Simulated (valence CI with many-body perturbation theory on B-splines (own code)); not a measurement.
**E1 transitions of Th LVII**

Calculated by valence CI with perturbative core correlation (CI+MBPT): six valence electrons over a frozen Dirac-Fock core [Ar] 3d10, a basis of 9 s, 9 p, 8 d, 6 f, 3 g, 1 h functions for each j, with the one-electron correlation potential Σ1, the two-electron term Σ2, the three-electron term Σ3, Breit, model QED; selected CI, second order for the rest, scaled by the run's own slope (own B-spline code, finite nucleus).

The last digits are not significant, and no measured levels were compared; by estimate large intervals hold to a few tenths of a per cent, small ones and those within an open d or f shell to about a per cent. Among the levels kept, up to 620 cm⁻¹ of a level comes from second order outside the variational space, and about a tenth of that is noise between levels of different J, which matters for small intervals.

Lines 1 to 50 of 160 in falling wavelength, among levels below 40.607 Ry, chosen from the strongest by gf and those to the six lowest levels. Wavelengths and rates use the calculated energies. Electric multipoles are in the length gauge with retardation, E1 and E2 with the static RPA response of the core. Weak lines are less certain than strong ones. Lines between different terms over intervals too small for the method are left out, as are lines whose strength nearly cancels. The highest levels of a list are the least certain.

Levels are named by their leading jj configuration (3d3/2^4 stands for four electrons in 3d with j = 3/2), which in mixed levels can hold well under half, so a name can repeat and another be missing. Letters in brackets count levels of one name in rising energy.

```tsv
λ vac (nm)	Upper	Lower	A (s⁻¹)	S (a.u.) with core polarisation	S without
282.1	(4s^2 4p1/2 4p3/2^2 4d5/2) J=5	(4s^2 4p1/2^2 4p3/2 4f7/2) J=5	2.84e+03	3.46e-04	3.66e-04
106.5	(4s^2 4p1/2^2 4p3/2 4f5/2) J=3	(4s^2 4p1/2 4p3/2^2 4d3/2) J=3 [b]	3.80e+04	1.59e-04	1.68e-04
78.32	(4s^2 4p1/2 4p3/2^2 4d5/2) J=5	(4s^2 4p1/2^2 4p3/2 4f5/2) J=4	1.39e+05	3.62e-04	3.80e-04
76.22	(4s^2 4p1/2^2 4p3/2 4f5/2) J=2	(4s^2 4p1/2 4p3/2^2 4d3/2) J=3 [b]	7.53e+04	8.23e-05	8.72e-05
73.87	(4s^2 4p1/2^2 4p3/2 4f5/2) J=1	(4s^2 4p1/2 4p3/2^2 4d3/2) J=2 [c]	2.53e+05	1.51e-04	1.60e-04
62.88	(4s^2 4p1/2^2 4p3/2 4d5/2) J=1	(4s^2 4p1/2 4p3/2^3) J=2	1.92e+05	7.07e-05	7.47e-05
60.09	(4s^2 4p1/2^2 4d3/2 4d5/2) J=2	(4s^2 4p1/2 4p3/2^2 4d3/2) J=2 [a]	1.10e+05	5.91e-05	6.25e-05
57.94	(4s^2 4p1/2^2 4p3/2 4f5/2) J=4	(4s^2 4p1/2 4p3/2^2 4d3/2) J=3 [b]	4.54e+05	3.92e-04	4.14e-04
52.71	(4s^2 4p1/2 4p3/2^2 4d5/2) J=4 [b]	(4s^2 4p1/2^2 4p3/2 4f5/2) J=3	1.33e+05	8.68e-05	9.08e-05
51.94	(4s^2 4p1/2^2 4d3/2 4d5/2) J=1	(4s^2 4p1/2 4p3/2^2 4d3/2) J=1 [a]	2.29e+05	4.74e-05	5.03e-05
45.37	(4s^2 4p1/2^2 4p3/2 4f5/2) J=2	(4s^2 4p1/2 4p3/2^2 4d3/2) J=2 [b]	1.27e+06	2.93e-04	3.09e-04
41.65	(4s^2 4p1/2^2 4p3/2 4f5/2) J=1	(4s^2 4p1/2 4p3/2^2 4d3/2) J=2 [b]	4.18e+06	4.48e-04	4.72e-04
40.88	(4s^2 4p1/2^2 4p3/2 4f5/2) J=3	(4s^2 4p1/2 4p3/2^2 4d3/2) J=4	8.37e+06	1.98e-03	2.08e-03
35.13	(4s^2 4p1/2^2 4p3/2 4f5/2) J=3	(4s^2 4p1/2 4p3/2^2 4d3/2) J=3 [a]	1.21e+06	1.81e-04	1.92e-04
31.06	(4s^2 4p1/2^2 4p3/2 4f5/2) J=2	(4s^2 4p1/2 4p3/2^2 4d3/2) J=3 [a]	1.09e+07	8.08e-04	8.51e-04
30.93	(4s^2 4p1/2^2 4p3/2 4f5/2) J=4	(4s^2 4p1/2 4p3/2^2 4d3/2) J=4	9.38e+06	1.23e-03	1.30e-03
30.61	(4s^2 4p3/2^4) J=0	(4s^2 4p1/2 4p3/2^2 4d3/2) J=1 [b]	3.40e+06	4.81e-05	5.08e-05
30.34	(4s^2 4p1/2 4p3/2^2 4d5/2) J=3	(4s^2 4p1/2^2 4d3/2 4d5/2) J=3	3.69e+05	3.56e-05	3.78e-05
28.44	(4s^2 4p1/2 4p3/2^2 4d5/2) J=0	(4s^2 4p1/2^2 4d3/2 4d5/2) J=1	2.56e+06	2.91e-05	3.07e-05
27.52	(4s^2 4p1/2^2 4p3/2 4f5/2) J=4	(4s^2 4p1/2 4p3/2^2 4d3/2) J=3 [a]	6.22e+05	5.76e-05	6.12e-05
27.48	(4s^2 4p1/2 4p3/2^2 4d5/2) J=4 [b]	(4s^2 4p1/2^2 4d3/2 4d5/2) J=4	1.11e+06	1.02e-04	1.08e-04
26.28	(4s^2 4p1/2 4p3/2^2 4d5/2) J=5	(4s^2 4p1/2^2 4d3/2 4d5/2) J=4	4.95e+06	4.88e-04	5.14e-04
26.08	(4s^2 4p1/2^2 4p3/2 4f5/2) J=1	(4s^2 4p1/2 4p3/2^2 4d3/2) J=2 [a]	4.57e+06	1.20e-04	1.26e-04
25.43	(4s^2 4p1/2 4p3/2^2 4d5/2) J=4 [b]	(4s^2 4p1/2^2 4d3/2 4d5/2) J=3	3.38e+06	2.47e-04	2.60e-04
23.92	(4s^2 4p1/2 4p3/2^2 4d3/2) J=3 [a]	(4s^2 4p1/2^2 4d3/2^2) J=2	3.36e+06	1.59e-04	1.68e-04
23.87	(4s^2 4p1/2 4p3/2^3) J=1	(4s^2 4p1/2^2 4p3/2 4d3/2) J=1	8.63e+05	1.74e-05	1.85e-05
23.54	(4s^2 4p1/2^2 4p3/2 4f7/2) J=2	(4s^2 4p1/2 4p3/2^2 4d3/2) J=2 [b]	2.13e+06	6.86e-05	7.25e-05
23.44	(4s^2 4p1/2 4p3/2^3) J=1	(4s^2 4p1/2^2 4p3/2 4d3/2) J=0	9.00e+05	1.72e-05	1.80e-05
21.97	(4s^2 4p1/2^2 4p3/2 4f7/2) J=3	(4s^2 4p1/2 4p3/2^2 4d3/2) J=3 [a]	3.34e+06	1.22e-04	1.29e-04
21.79	(4s^2 4p1/2 4p3/2^3) J=1	(4s^2 4p1/2^2 4p3/2 4d3/2) J=2	4.07e+05	6.24e-06	6.62e-06
21.70	(4s^2 4p1/2 4p3/2^3) J=2	(4s^2 4p1/2^2 4p3/2 4d3/2) J=3	3.67e+05	9.25e-06	9.61e-06
21.51	(4s^2 4p1/2 4p3/2^3) J=2	(4s^2 4p1/2^2 4p3/2 4d3/2) J=1	7.19e+06	1.77e-04	1.87e-04
20.12	(4s^2 4p1/2^2 4p3/2 4f7/2) J=3	(4s^2 4p1/2 4p3/2^2 4d3/2) J=2 [a]	1.95e+06	5.48e-05	5.77e-05
19.81	(4s^2 4p1/2 4p3/2^3) J=2	(4s^2 4p1/2^2 4p3/2 4d3/2) J=2	3.67e+06	7.03e-05	7.43e-05
18.48	(4s^2 4p1/2 4p3/2^2 4d3/2) J=1 [b]	(4s^2 4p1/2^2 4d3/2^2) J=0	7.84e+06	7.33e-05	7.74e-05
16.43	(4s^2 4p1/2 4p3/2^2 4d3/2) J=3 [b]	(4s^2 4p1/2^2 4d3/2^2) J=2	7.59e+06	1.16e-04	1.23e-04
16.02	(4s^2 4p1/2 4p3/2^2 4d3/2) J=2 [c]	(4s^2 4p1/2^2 4d3/2^2) J=2	7.22e+06	7.32e-05	7.74e-05
15.16	(4s^2 4p1/2^2 4d3/2 4d5/2) J=1	(4s 4p1/2^2 4p3/2^3) J=2	2.77e+06	1.43e-05	1.50e-05
14.37	(4s^2 4p1/2^2 4p3/2 4f5/2) J=2	(4s 4p1/2^2 4p3/2^3) J=1	4.30e+07	3.14e-04	3.30e-04
13.97	(4s^2 4p1/2^2 4p3/2 4f5/2) J=1	(4s 4p1/2^2 4p3/2^3) J=1	2.44e+07	9.85e-05	1.03e-04
12.61	(4s^2 4p1/2^2 4p3/2 4f5/2) J=3	(4s 4p1/2^2 4p3/2^3) J=2	8.34e+06	5.79e-05	6.05e-05
12.05	(4s^2 4p1/2^2 4p3/2 4f5/2) J=2	(4s 4p1/2^2 4p3/2^3) J=2	2.63e+07	1.14e-04	1.20e-04
11.77	(4s^2 4p1/2^2 4p3/2 4f5/2) J=1	(4s 4p1/2^2 4p3/2^3) J=2	6.36e+06	1.53e-05	1.62e-05
11.10	(4s^2 4p1/2^2 4p3/2 4f7/2) J=2	(4s 4p1/2^2 4p3/2^3) J=1	8.88e+06	3.00e-05	3.18e-05
10.83	(4s^2 4p3/2^4) J=0	(4s 4p1/2^2 4p3/2^3) J=1	2.41e+08	1.51e-04	1.59e-04
10.38	(4s^2 4p1/2^2 4p3/2 4f7/2) J=3	(4s 4p1/2^2 4p3/2^3) J=2	7.04e+07	2.72e-04	2.88e-04
9.667	(4s^2 4p1/2^2 4p3/2 4f7/2) J=2	(4s 4p1/2^2 4p3/2^3) J=2	1.25e+07	2.78e-05	2.94e-05
9.258	(4s^2 4p1/2^2 4d3/2^2) J=2	(4s^2 4p1/2^2 4p3/2 4d5/2) J=1	7.18e+07	1.41e-04	1.46e-04
8.906	(4s^2 4p1/2^2 4d3/2^2) J=2	(4s^2 4p1/2^2 4p3/2 4d5/2) J=3	1.48e+08	2.58e-04	2.71e-04
8.703	(4s 4p1/2^2 4p3/2^3) J=2	(4s^2 4p1/2 4p3/2^3) J=2	1.98e+10	3.22e-02	3.39e-02
```

Time and hardware: the run behind this took 15 min (wall time) on one thread of Intel Xeon at 2.3 GHz. The host was shared with other jobs.
